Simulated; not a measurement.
Results of a calculation; reference values are marked as such.
Md I, 101 electrons, occupied as [Rn] 5f13 7s1 7p1 (not the ground configuration).

Code: a radial shooting solver on a logarithmic mesh with Libxc functionals. Model: Dirac Kohn-Sham, PBE, spin-unpolarised, spherical densities, finite nucleus; open shells are shared between the two j in proportion to 2j + 1; Fermi nuclear charge, rms radius 5.89 fm (estimated from 0.836 A^(1/3) + 0.57 fm).

Energy parts (Ry):
| part | energy |
|---|---|
| total | -71622.0379 |
| kinetic | 92846.1857 |
| electron-nucleus | -189681.5646 |
| Hartree | 26357.2389 |
| exchange-correlation | -1143.8979 |

Orbitals (lengths in bohr, moments of r in powers of bohr; <r^-3> diverges for s and p1/2):
| orbital | occ. | eigenvalue (Ry) | <r^4> | <1/r> | <r^2> | <r^-3> |
|---|---|---|---|---|---|---|
| 1s1/2 | 2 | -10713.58 | 1.174e-07 | 146.4 | 0.0001990 | - |
| 2s1/2 | 2 | -2075.721 | 0.00001510 | 37.89 | 0.002882 | - |
| 2p1/2 | 2 | -2011.548 | 8.324e-06 | 37.99 | 0.001934 | - |
| 2p3/2 | 4 | -1558.922 | 0.00001881 | 25.42 | 0.003088 | 49880 |
| 3s1/2 | 2 | -538.9859 | 0.0005366 | 13.61 | 0.01874 | - |
| 3p1/2 | 2 | -508.8326 | 0.0004450 | 13.55 | 0.01663 | - |
| 3p3/2 | 4 | -402.0243 | 0.0008031 | 10.21 | 0.02264 | 12900 |
| 3d3/2 | 4 | -354.5641 | 0.0004956 | 10.11 | 0.01678 | 2318 |
| 3d5/2 | 6 | -334.2038 | 0.0005824 | 9.509 | 0.01835 | 1678 |
| 4s1/2 | 2 | -144.3833 | 0.01041 | 5.839 | 0.08529 | - |
| 4p1/2 | 2 | -130.2381 | 0.01031 | 5.736 | 0.08393 | - |
| 4p3/2 | 4 | -101.1150 | 0.01736 | 4.593 | 0.1094 | 3585 |
| 4d3/2 | 4 | -78.79916 | 0.01725 | 4.421 | 0.1062 | 616.8 |
| 4d5/2 | 6 | -73.65863 | 0.01976 | 4.209 | 0.1139 | 433.0 |
| 4f5/2 | 6 | -44.25118 | 0.01815 | 3.974 | 0.1025 | 112.9 |
| 4f7/2 | 8 | -42.81469 | 0.01935 | 3.894 | 0.1060 | 104.2 |
| 5s1/2 | 2 | -33.28692 | 0.1681 | 2.655 | 0.3470 | - |
| 5p1/2 | 2 | -27.39111 | 0.1928 | 2.545 | 0.3685 | - |
| 5p3/2 | 4 | -19.78896 | 0.3298 | 2.105 | 0.4813 | 928.9 |
| 5d3/2 | 4 | -11.16162 | 0.5044 | 1.885 | 0.5795 | 137.5 |
| 5d5/2 | 6 | -10.04175 | 0.5906 | 1.799 | 0.6260 | 94.43 |
| 6s1/2 | 2 | -4.64820 | 4.202 | 1.097 | 1.701 | - |
| 6p1/2 | 2 | -2.89401 | 6.894 | 0.9707 | 2.132 | - |
| 6p3/2 | 4 | -1.75235 | 15.57 | 0.7732 | 3.157 | 126.2 |
| 5f5/2 | 5.57143 | -0.61509 | 4.818 | 1.267 | 1.416 | 13.12 |
| 5f7/2 | 7.42857 | -0.45763 | 6.355 | 1.221 | 1.565 | 11.58 |
| 7s1/2 | 1 | -0.38559 | 384.5 | 0.3403 | 15.50 | - |
| 7p1/2 | 0.333333 | -0.16103 | 1448 | 0.2467 | 29.25 | - |
| 7p3/2 | 0.666667 | -0.10787 | 3162 | 0.2000 | 43.55 | 5.961 |

The highest occupied level is 7p3/2 at -1.468 eV. The density falls to 0.001 e/bohr^3 at r = 5.13 bohr. The electron density at the nucleus is 1.328e+07 e/bohr^3.

Run on one thread of a shared host, so times are rough (Arm Neoverse V2): 0.21 s of CPU time, 0.21 s wall, 16 iterations on 2440 mesh points.
